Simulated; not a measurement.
Input:
A basis named .json is the Basis Set Exchange file of that set.

Input:
```yaml
crystal:
  periodic: [false, false, false]
  atoms:
    - {symbol: C, position_ang: [1.52204295, 0.76409418, 0.86245267]}
    - {symbol: C, position_ang: [0.51721036, 0.35322107, 0.22065803]}
    - {symbol: C, position_ang: [-0.50093923, -0.30584376, -0.24178175]}
    - {symbol: O, position_ang: [-1.42985533, -0.80778308, -0.74058882]}
    - {symbol: H, position_ang: [2.20895817, 1.59343571, 0.87673686]}
basis:
  gaussian:
    orbitals: cc-pwCVTZ.json
magnetization: {spin_polarized: true, initial_magnetization: 1}
correlation: {method: ccsd_t, electrons: outside_noble_gas}
```

**Question.** Which total energy does the run end on?

**Answer.** -189.69588 Eh (CCSD(T)/cc-pwCVTZ).

The determinant is spin-contaminated: <S^2> is 1.11 against 0.75 for a pure state.
